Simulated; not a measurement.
Sm I, 62 electrons, occupied as [Kr] 4d10 4f6 5s2 5p5.5 6s2 6p0.5 (fractional occupations, a model configuration). Method: scalar-relativistic Kohn-Sham, r2SCAN, spin-unpolarised, spherical densities, finite nucleus; meta-GGA in the generalised Kohn-Sham scheme; Fermi nuclear charge, rms radius 5.0819 fm; computed with a radial shooting solver on a logarithmic mesh with Libxc functionals.

Local quantities along the radius. ELF = 1/(1 + alpha^2) is the electron localisation function; alpha = (tau - tau_W)/tau_unif compares the Pauli kinetic energy density with that of the uniform gas; s = |grad rho|/(2 (3 pi^2)^(1/3) rho^(4/3)) is the reduced gradient; 4 pi r^2 rho is in e/bohr; r v_xc is r times the local exchange-correlation potential (hartree bohr, multiplicative part alone). tau is taken from the large components.

| r (bohr) | ELF | alpha | s | 4 pi r^2 rho | r v_xc |
|---|---|---|---|---|---|
| 0.001521 | 0.999 | 0.02503 | 0.6868 | 7.174 | -0.1492 |
| 0.001785 | 0.999 | 0.02591 | 0.6475 | 9.235 | -0.1645 |
| 0.002095 | 0.999 | 0.02712 | 0.6154 | 11.82 | -0.1821 |
| 0.002458 | 0.999 | 0.02875 | 0.5898 | 15.03 | -0.2022 |
| 0.002885 | 0.999 | 0.03091 | 0.5702 | 18.95 | -0.2251 |
| 0.003359 | 0.999 | 0.03361 | 0.5567 | 23.43 | -0.2494 |
| 0.003941 | 0.999 | 0.03736 | 0.5477 | 28.99 | -0.2778 |
| 0.004625 | 0.998 | 0.04239 | 0.5438 | 35.41 | -0.3092 |
| 0.005428 | 0.998 | 0.04924 | 0.5450 | 42.64 | -0.3434 |
| 0.00637 | 0.997 | 0.05873 | 0.5514 | 50.47 | -0.3803 |
| 0.007475 | 0.995 | 0.07219 | 0.5633 | 58.56 | -0.4196 |
| 0.008702 | 0.992 | 0.09064 | 0.5798 | 66.04 | -0.4591 |
| 0.01021 | 0.986 | 0.1195 | 0.6030 | 73.08 | -0.5026 |
| 0.01198 | 0.974 | 0.1641 | 0.6318 | 78.53 | -0.5484 |
| 0.01406 | 0.948 | 0.2352 | 0.6648 | 81.74 | -0.5960 |
| 0.0165 | 0.891 | 0.3503 | 0.6978 | 82.31 | -0.6400 |
| 0.01937 | 0.778 | 0.5348 | 0.7215 | 80.41 | -0.6563 |
| 0.02255 | 0.613 | 0.7950 | 0.7194 | 77.13 | -0.6151 |
| 0.02646 | 0.437 | 1.134 | 0.6685 | 73.76 | -0.5713 |
| 0.03105 | 0.337 | 1.402 | 0.5569 | 72.61 | -0.6190 |
| 0.03644 | 0.337 | 1.403 | 0.4166 | 75.57 | -0.7042 |
| 0.04276 | 0.431 | 1.148 | 0.3119 | 83.28 | -0.7563 |
| 0.04978 | 0.573 | 0.8635 | 0.2798 | 93.58 | -0.9002 |
| 0.05841 | 0.696 | 0.6603 | 0.3070 | 103.9 | -1.004 |
| 0.06855 | 0.746 | 0.5838 | 0.3706 | 109.0 | -1.063 |
| 0.08044 | 0.709 | 0.6401 | 0.4454 | 106.0 | -1.091 |
| 0.0944 | 0.573 | 0.8633 | 0.4970 | 96.05 | -1.061 |
| 0.1108 | 0.398 | 1.231 | 0.4677 | 85.26 | -1.010 |
| 0.129 | 0.335 | 1.409 | 0.3451 | 80.89 | -0.9718 |
| 0.1513 | 0.433 | 1.145 | 0.2280 | 85.25 | -1.176 |
| 0.1776 | 0.620 | 0.7830 | 0.2301 | 93.44 | -1.393 |
| 0.2084 | 0.737 | 0.5981 | 0.3257 | 94.74 | -1.483 |
| 0.2446 | 0.729 | 0.6097 | 0.4699 | 82.47 | -1.441 |
| 0.287 | 0.542 | 0.9197 | 0.6125 | 61.13 | -1.274 |
| 0.3341 | 0.269 | 1.648 | 0.5908 | 43.84 | -1.068 |
| 0.3921 | 0.235 | 1.805 | 0.2971 | 37.74 | -0.9075 |
| 0.4601 | 0.492 | 1.016 | 0.1602 | 41.80 | -1.426 |
| 0.54 | 0.704 | 0.6479 | 0.2535 | 45.48 | -1.614 |
| 0.6337 | 0.721 | 0.6214 | 0.4063 | 41.41 | -1.584 |
| 0.7377 | 0.612 | 0.7970 | 0.5510 | 31.79 | -1.489 |
| 0.8657 | 0.412 | 1.195 | 0.6473 | 21.46 | -1.266 |
| 1.016 | 0.299 | 1.530 | 0.6066 | 14.77 | -1.188 |
| 1.192 | 0.368 | 1.310 | 0.5198 | 11.44 | -1.243 |
| 1.399 | 0.530 | 0.9410 | 0.5548 | 9.273 | -1.268 |
| 1.642 | 0.600 | 0.8172 | 0.7152 | 6.907 | -1.225 |
| 1.911 | 0.513 | 0.9753 | 0.9451 | 4.559 | -1.080 |
| 2.243 | 0.277 | 1.617 | 1.201 | 2.594 | -0.7821 |
| 2.632 | 0.108 | 2.876 | 1.236 | 1.463 | -0.6878 |
| 3.089 | 0.108 | 2.874 | 0.9211 | 1.001 | -0.7532 |
| 3.625 | 0.358 | 1.339 | 0.7554 | 0.8380 | -0.8583 |
| 4.254 | 0.698 | 0.6581 | 0.9075 | 0.6997 | -0.8413 |
| 4.952 | 0.800 | 0.4997 | 1.221 | 0.5205 | -0.8430 |
| 5.811 | 0.732 | 0.6049 | 1.732 | 0.3195 | -0.8082 |
| 6.819 | 0.498 | 1.004 | 2.544 | 0.1603 | -0.6155 |
| 8.003 | 0.161 | 2.281 | 3.888 | 0.06487 | 0.1859 |
| 9.391 | 0.027 | 6.010 | 6.059 | 0.02150 | -0.2512 |
| 11.02 | 0.005 | 14.67 | 9.787 | 0.005986 | -0.1975 |
| 12.83 | 0.001 | 33.68 | 16.26 | 0.001511 | -0.1273 |
| 15.06 | 0.000 | 84.87 | 29.91 | 0.0002909 | -0.06961 |

On this mesh the ELF has minima near r = 0.036, 0.13, 0.39, 1.0, 2.6 bohr, which separate the shells, and maxima near 0.069 (0.75), 0.21 (0.74), 0.63 (0.72), 1.6 (0.60), 5.0 (0.80).

Time and hardware: the run behind this took 0.14 s of wall time on one thread of Intel Xeon Platinum 8375C. The host was shared, so the time is rough.
